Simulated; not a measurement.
Harmonic frequencies (cm⁻¹) at PBE0-D4/def2-TZVP from the program: 57, 127, 144, 156, 185, 324, 391, 586, 661, 670, 752, 778, 834, 893, 1149, 1191, 1275, 1394, 1436, 1440, 1681, 2222, 3002, 3058, 3145, 3159, 3429.

Each molecule was computed in one conformer, which needn't be the lowest.

Question: Which molecule is it?
A. `N=C=C(O)[SiH3]`
B. `C#COC(N)[SiH3]`
C. `C[SiH](I)C=N`
D. `NC(N)=O`

Answer: C.

Wall-clock times of runs on species here: PBE0-D4/def2-TZVP vibrational analysis (4 runs), 42 s to 4.2 min each. They ran on 4 threads of various Arm Neoverse and Intel Xeon processors. Shared hosts; development build.
